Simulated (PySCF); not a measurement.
Choosing a molecule for a target property.

Species are written as SMILES; each is one conformer at its optimised geometry, gas phase, non-relativistic unless stated. Electronic properties by PySCF.

Dipoles, sizes and rotational constants follow the conformer. The torsions of the flexible species, by atom-mapped SMILES:
- `[CH2:1]=[C:2]/[CH:3]=[CH:4]\[CH:5]=[C:6]([F:7])[F:8]`: C3–C4–C5–C6 180°
- `[CH2:1]=[CH:2][CH:3]=[C:4][CH:5]=[C:6]([F:7])[F:8]`: C1–C2–C3–C4 180°
- `[CH:1]#[C:2][C@@H:3]([CH3:4])[C:5]=[O:6]`: C2–C3–C5–O6 -114°
- `[CH2:1]=[C:2][CH2:3][CH:4]=[C:5]=[O:6]`: C1–C2–C3–C4 3°, C2–C3–C4–C5 -104°
- `[CH2:1]=[C:2]([CH3:3])[CH:4][CH2:5][S:6][CH3:7]`: C1–C2–C4–C5 -176°, C2–C4–C5–S6 111°, C4–C5–S6–C7 -64°

(1) Wanted: smallest rotational constant between 1.5 GHz and 2 GHz (GFN2-xTB) and isotropic g value below 2.00246 (unrestricted B3LYP/pcH-1, mean-field spin–orbit), at GFN2-xTB geometries. Which candidate meets both?
A. `C=C(C)[CH]CSC` [radical]
B. `C[C]1C[C@@H]1F` [radical]
C. `C#C[C@@H](C)[C]=O` [radical]
D. `FC1=CC(=CC[CH]1)F` [radical]
E. `C=[C]CC=C=O` [radical]
F. `C=CC=[C]C=C(F)F` [radical]
G. `C=[C]/C=C\C=C(F)F` [radical]

Answers

(1) E. Computed values:
| species | smallest rotational constant | isotropic g value |
| --- | --- | --- |
| C=CC=[C]C=C(F)F [radical] | 0.714 GHz | 2.00325 |
| C=[C]/C=C\C=C(F)F [radical] | 0.768 GHz | 2.00295 |
| C=C(C)[CH]CSC [radical] | 1.113 GHz | 2.00252 |
| FC1=CC(=CC[CH]1)F [radical] | 1.163 GHz | 2.00240 |
| C=[C]CC=C=O [radical] | 1.738 GHz | 2.00225 |
| C#C[C@@H](C)[C]=O [radical] | 2.095 GHz | 2.00059 |
| C[C]1C[C@@H]1F [radical] | 3.332 GHz | 2.00281 |

Run times: 7 timed runs behind this (inputs of 11 to 18 atoms) needed 14 to 98 s of wall time each (median 41 s), on one thread of various AMD EPYC and Arm Neoverse processors. The hosts were shared, so the times are rough.
